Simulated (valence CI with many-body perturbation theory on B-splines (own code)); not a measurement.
**Level structure of Ac L**

Method: configuration interaction combined with many-body perturbation theory (CI+MBPT): four valence electrons over a frozen Dirac-Fock core [Kr], a basis of 7 s, 7 p, 8 d, 6 f, 4 g, 1 h functions for each j, with the one-electron correlation potential Σ1 (screened to all orders), the two-electron term Σ2, the three-electron term Σ3, Breit, model QED; selected single and double excitations, second order for the rest, scaled by the run's own slope (own B-spline code, finite nucleus).

No measured spectrum was set against this ion. As an estimate, large intervals hold to a few tenths of a per cent, small ones and those within an open d or f shell to about a per cent. Only levels of the ground parity were solved; by the run's estimate the other parity begins above the list, which can be wrong where configurations are misplaced.

Levels 1 to 31 of 31, with energies above the lowest level, (4d3/2^4) J=0. "Leading %" is the weight of the configuration and term that name the level; weights of strongly mixed levels are sums over their largest components and can fall short, so below about 35 % the name and the second component can differ from the true leading terms, or belong to a minority configuration. In the jj column 3d3/2^4 stands for four electrons in 3d with j = 3/2. Lifetimes count E1, E2, E3, M1 and M2 decay at the calculated energies, and are blank where another channel may lead or the interval is too uncertain; long ones can be off by a factor of two.

| No. | Configuration | Term | J | E (cm⁻¹) | Leading % | Lifetime | Second component | Leading jj |
| --- | --- | --- | --- | --- | --- | --- | --- | --- |
| 1 | 4d4 | 3P | 0 | 0 | 61 |  | 24 % 4d4 5D | 4d3/2^4 (99 %) |
| 2 | 4d4 | 5D | 1 | 356130 | 55 | 930 ns | 45 % 4d4 3P | 4d3/2^3 4d5/2 (99 %) |
| 3 | 4d4 | 3F | 4 | 408450 | 28 |  | 25 % 4d4 1G | 4d3/2^3 4d5/2 (99 %) |
| 4 | 4d4 | 5D | 2 | 420280 | 28 | 230 μs | 20 % 4d4 1D | 4d3/2^3 4d5/2 (97 %) |
| 5 | 4d4 | 3F | 3 | 432700 | 31 |  | 20 % 4d4 3G | 4d3/2^3 4d5/2 (98 %) |
| 6 | 4d4 | 5D | 2 | 748110 | 58 | 552 ns | 14 % 4d4 3P | 4d3/2^2 4d5/2^2 (98 %) |
| 7 | 4d4 | 5D | 0 | 748650 | 67 | 408 ns | 24 % 4d4 1S | 4d3/2^2 4d5/2^2 (99 %) |
| 8 | 4d4 | 3H | 4 | 763470 | 40 | 921 ns | 33 % 4d4 5D | 4d3/2^2 4d5/2^2 (99 %) |
| 9 | 4d4 | 5D | 3 | 768670 | 48 | 932 ns | 28 % 4d4 3G | 4d3/2^2 4d5/2^2 (97 %) |
| 10 | 4d4 | 3H | 5 | 786890 | 66 | 1.89 μs | 34 % 4d4 3G | 4d3/2^2 4d5/2^2 (100 %) |
| 11 | 4d4 | 1I | 6 | 801910 | 55 | 3.86 ms | 45 % 4d4 3H | 4d3/2^2 4d5/2^2 (100 %) |
| 12 | 4d4 | 3D | 1 | 805310 | 45 | 1.00 μs | 38 % 4d4 3P | 4d3/2^2 4d5/2^2 (98 %) |
| 13 | 4d4 | 3F | 3 | 817010 | 45 | 1.45 μs | 22 % 4d4 3G | 4d3/2^2 4d5/2^2 (99 %) |
| 14 | 4d4 | 3G | 4 | 822840 | 52 | 4.64 μs | 40 % 4d4 1G | 4d3/2^2 4d5/2^2 (99 %) |
| 15 | 4d4 | 3F | 2 | 828200 | 34 | 3.06 μs | 29 % 4d4 3P | 4d3/2^2 4d5/2^2 (99 %) |
| 16 | 4d4 | 3F | 2 | 879140 | 53 | 839 ns | 28 % 4d4 3P | 4d3/2^2 4d5/2^2 (98 %) |
| 17 | 4d4 | 3F | 4 | 898930 | 64 | 3.09 μs | 30 % 4d4 1G | 4d3/2^2 4d5/2^2 (99 %) |
| 18 | 4d4 | 1D | 2 | 950470 | 49 | 14.9 μs | 25 % 4d4 3P | 4d3/2^2 4d5/2^2 (97 %) |
| 19 | 4d4 | 1S | 0 | 1019000 | 53 | 3.07 μs | 47 % 4d4 3P | 4d3/2^2 4d5/2^2 (94 %) |
| 20 | 4d4 | 5D | 4 | 1156400 | 42 | 456 ns | 24 % 4d4 3H | 4d3/2 4d5/2^3 (98 %) |
| 21 | 4d4 | 3F | 3 | 1160300 | 40 | 409 ns | 35 % 4d4 5D | 4d3/2 4d5/2^3 (98 %) |
| 22 | 4d4 | 3D | 1 | 1180600 | 45 | 335 ns | 30 % 4d4 3P | 4d3/2 4d5/2^3 (99 %) |
| 23 | 4d4 | 3G | 5 | 1189300 | 66 | 817 ns | 34 % 4d4 3H | 4d3/2 4d5/2^3 (100 %) |
| 24 | 4d4 | 3H | 6 | 1193600 | 55 | 986 ns | 45 % 4d4 1I | 4d3/2 4d5/2^3 (100 %) |
| 25 | 4d4 | 3F | 2 | 1219800 | 45 | 530 ns | 36 % 4d4 3P | 4d3/2 4d5/2^3 (98 %) |
| 26 | 4d4 | 3D | 3 | 1228200 | 37 | 702 ns | 29 % 4d4 1F | 4d3/2 4d5/2^3 (99 %) |
| 27 | 4d4 | 1S | 0 | 1255800 | 68 | 898 ns | 26 % 4d4 3P | 4d3/2 4d5/2^3 (93 %) |
| 28 | 4d4 | 3P | 1 | 1285400 | 87 | 590 ns | 10 % 4d4 3D | 4d3/2 4d5/2^3 (99 %) |
| 29 | 4d4 | 3F | 3 | 1287200 | 63 | 820 ns | 34 % 4d4 1F | 4d3/2 4d5/2^3 (100 %) |
| 30 | 4d4 | 1G | 4 | 1291300 | 62 | 770 ns | 24 % 4d4 3F | 4d3/2 4d5/2^3 (99 %) |
| 31 | 4d4 | 1D | 2 | 1303100 | 55 | 830 ns | 26 % 4d4 3P | 4d3/2 4d5/2^3 (95 %) |

The ionisation energy to 4d3 4F_3/2 of the next ion comes out as 2763.7 eV (NIST: 2762 ± 4 eV (theoretical)). All 31 levels together are meant to be complete up to 1355200 cm⁻¹.

Timing: the run behind this took 50 s of wall time on one thread of Arm Neoverse V1. The host was shared, so the time is rough.
